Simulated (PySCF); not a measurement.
## cis-[Cr(NCS)2(H2O)4]+: what the settings change

cis-[Cr(NCS)2(H2O)4]+ holds Cr(III), d3, at total charge +1. The structure is a PBE0-D3(BJ)/def2-SVP geometry optimised for multiplicity 4; coordination octahedral, point group C1, metal–donor distances 1.89–2.12 Å.

```
19

Cr    0.0000    0.0000    0.0000
N     1.8837   -0.1214    0.0024
C     2.9056    0.5255    0.0247
S     4.2606    1.3178    0.0537
O    -2.0794   -0.0656    0.0097
H    -2.5853    0.7579   -0.0074
H    -2.6720   -0.8271   -0.0127
N    -0.2183    1.8755   -0.0013
C     0.4437    2.8877    0.0319
S     1.2568    4.2294    0.0744
O    -0.1754   -2.1100    0.0065
H     0.2214   -2.5298    0.7836
H     0.2328   -2.5406   -0.7587
O     0.0258   -0.0979    2.0380
H     0.9366    0.0521    2.3396
H    -0.5173    0.5811    2.4665
O     0.0327   -0.0903   -2.0378
H     0.9507    0.0379   -2.3283
H    -0.4852    0.6109   -2.4620
```

Method (PySCF 2.14, density fitting): CASSCF(3,5) with orbitals averaged over all microstates of the shell, strongly contracted NEVPT2 on the averaged canonical orbitals; basis x2c-TZVPall on the metal, x2c-SVPall elsewhere; spin-free X2C; gas phase; spin-orbit coupling by state interaction with the mean-field operator over all roots.

Base run: NEVPT2 ground state 4A2g-like, next 4T2g-like at 16146, then 2Eg-like at 16532 cm⁻¹, 10Dq(CASSCF) 14692, B(CASSCF) 998, ζ 253 cm⁻¹, D -0.34 cm⁻¹, g 1.966 1.968 1.972, μeff(300 K) 3.84 μB.

Q: What happens with orbitals averaged over the highest spin alone?

A: NEVPT2 ground state 4A2g-like, next 4T2g-like at 15947, then 4T2g-like at 16353 cm⁻¹, 10Dq(CASSCF) 14701, B(CASSCF) 1023, ζ 259 cm⁻¹, D -0.37 cm⁻¹, g 1.964 1.967 1.970, μeff(300 K) 3.84 μB.

NEVPT2 lifts 4T2g-like from 13827 to 16146 cm⁻¹; on the d shell alone it tends to overshoot states that fill the eg-type orbitals. NEVPT2 on the d shell alone tends to put d–d bands too high for such charged or covalently bound ions.

Of two timed runs behind this (inputs of 19 atoms), the shorter took 68 s of wall time and the longer 69 s, on one thread of Arm Neoverse N1. The hosts were shared with other jobs, which can slow a run.
